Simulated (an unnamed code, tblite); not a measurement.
Removing an electron: (H2In-mu-OEt)2 (C₄H₁₄In₂O₂). The state is a singlet with charge 0. Geometry: PBE-D4/def2-SVP. The unnamed code, gas phase; energy differences of separate SCF runs; the oxidised species was run as a doublet alone.

```xyz
22

In    0.911   -0.810    1.313
H     2.430   -1.626    1.248
H    -0.285   -0.479    2.528
O    -0.192   -1.420   -0.497
C    -1.490   -1.996   -0.379
C    -1.980   -2.522   -1.721
In    0.091    0.370   -1.755
H     1.342    0.001   -2.884
H    -1.431    1.206   -1.794
O     1.110    1.014    0.092
C     0.834    2.287    0.665
C     1.799    2.597    1.802
H    -1.445   -2.837    0.353
H    -2.224   -1.260    0.031
H    -2.076   -1.698   -2.461
H    -2.977   -2.995   -1.623
H    -1.274   -3.271   -2.130
H     0.933    3.068   -0.125
H    -0.220    2.345    1.035
H     1.602    3.601    2.230
H     1.693    1.859    2.627
H     2.848    2.567    1.446
```

In the def2 sets In takes a core potential; there is no spin–orbit coupling. The xTB rows come from tblite. Correlated methods freeze 14 core orbitals; core or outer-core shells of In are correlated, in sets that lack core-valence functions.

```tsv
level	−HOMO (eV)	vertical IE (eV)	−LUMO (eV)	HOMO–LUMO gap (eV)
GFN1-xTB	10.80	13.08	5.10	5.70
PBE0-D4/def2-TZVP	7.66	9.32	0.59	7.07
```

Question: Estimate the rows for GFN2-xTB, B2PLYP/def2-TZVP.

Answer: 
```
           level  −HOMO (eV)  vertical IE (eV)  −LUMO (eV)  HOMO–LUMO gap (eV)
        GFN2-xTB       11.00             13.12        6.30                4.70
B2PLYP/def2-TZVP           –              9.59           –                   –
```

Run but left out: PBE-D4/def2-TZVP (charge +1 doublet: an occupied level 0.12 eV above an empty one).  Raw xTB energy differences between charge states are shifted by several eV; the methods need an empirical correction for them.

Cost (inputs of 22 atoms), wall time on AMD EPYC 7R13: PBE0-D4/def2-TZVP single point in the unnamed code (2 runs), 6.5 to 21 s each on one NVIDIA H100 GPU, with 2 threads. Each time covers all that its run computed. The hosts and some GPUs were shared, so the times are rough. The unnamed code was a development build.
